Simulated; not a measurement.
The structure below was handed to an optimiser as a first guess. Mo(O)3 (intended: SMILES [O]=[Mo](=[O])=[O]), bond Mo1-O3 stretched by 0.5 A.

```xyz
4

Mo     0.2309    -0.2816    -0.2068
O     -1.1207    -1.2150     0.0151
O     -0.2558     1.6722    -0.9794
O      1.1455    -0.1757     1.1712
```
Charge 0, spin multiplicity 1.

Level of theory: PBE/def2-TZVP with def2 ECPs, restricted.

After 5 energy evaluations the energy has fallen by 52.4 kcal/mol and the intended bonds are there. The end point (C3v): minimum.

Final geometry:
Bonds (Å): Mo1–O2 1.717, Mo1–O3 1.717, Mo1–O4 1.717; angles (°): O2–Mo1–O3 108.9, O2–Mo1–O4 108.9, O3–Mo1–O4 108.9.

Bonds are judged by distance (1.2 times the sum of covalent radii, 1.32 for bridging hydrogen, 1.5 where pieces are held stiffly; atoms across a flat four-ring of two O, N, S or halogen bridges, and doubly bridged s-block atoms, are not joined).
